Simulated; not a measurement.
Mc, configuration [Rn] 5f14 6d10 7s1 7p4 (a chosen configuration; the ground configuration is not known). Calculated with a radial shooting solver on a logarithmic mesh with Libxc functionals: scalar-relativistic Kohn-Sham, PBEsol, spin-polarised, spherical densities, finite nucleus; open shells are filled with parallel spins first (spin-orbit coupling, left out, can overturn this in heavy ions); Fermi nuclear charge, rms radius 6.1 fm (estimated from 0.836 A^(1/3) + 0.57 fm).

Radial electron density D(r) = 4 pi r^2 rho(r):

| r (bohr) | D(r) (e/bohr) | spin D(r) |
|---|---|---|
| 0.0008282 | 67.88 | 0.00400 |
| 0.001141 | 90.43 | 0.00514 |
| 0.001583 | 117.3 | 0.00632 |
| 0.00218 | 144.9 | 0.00719 |
| 0.003003 | 169.3 | 0.00739 |
| 0.004135 | 184.0 | 0.00654 |
| 0.005695 | 183.2 | 0.00480 |
| 0.007842 | 167.9 | 0.00365 |
| 0.0108 | 153.0 | 0.00630 |
| 0.01487 | 163.5 | 0.0151 |
| 0.02065 | 208.5 | 0.0245 |
| 0.02843 | 243.2 | 0.0180 |
| 0.03916 | 220.5 | -0.00296 |
| 0.05392 | 192.1 | 0.00571 |
| 0.07426 | 230.3 | 0.0391 |
| 0.1023 | 228.2 | 0.00997 |
| 0.1408 | 168.7 | 0.0282 |
| 0.1939 | 189.8 | 0.0547 |
| 0.2692 | 140.5 | 0.0176 |
| 0.3708 | 79.55 | 0.130 |
| 0.5106 | 80.52 | -0.00292 |
| 0.7031 | 49.25 | 0.284 |
| 0.9683 | 28.12 | 0.0801 |
| 1.333 | 15.83 | 0.271 |
| 1.836 | 6.936 | 1.22 |
| 2.529 | 3.045 | 1.29 |
| 3.511 | 1.282 | 0.640 |
| 4.835 | 0.3570 | 0.156 |
| 6.658 | 0.04860 | 0.0149 |
| 9.169 | 0.002664 | 0.000239 |

D(r) has 5 maxima, at r = 0.00478, 0.0296, 0.0871, 0.203, 0.468 bohr, and minima at 0.0116, 0.0531, 0.148, 0.383 bohr, inside which lie 1.77, 10.48, 30.18, 62.65 electrons.

Time and hardware: the calculation behind this needed 0.32 s of wall time on one thread (processor not recorded).
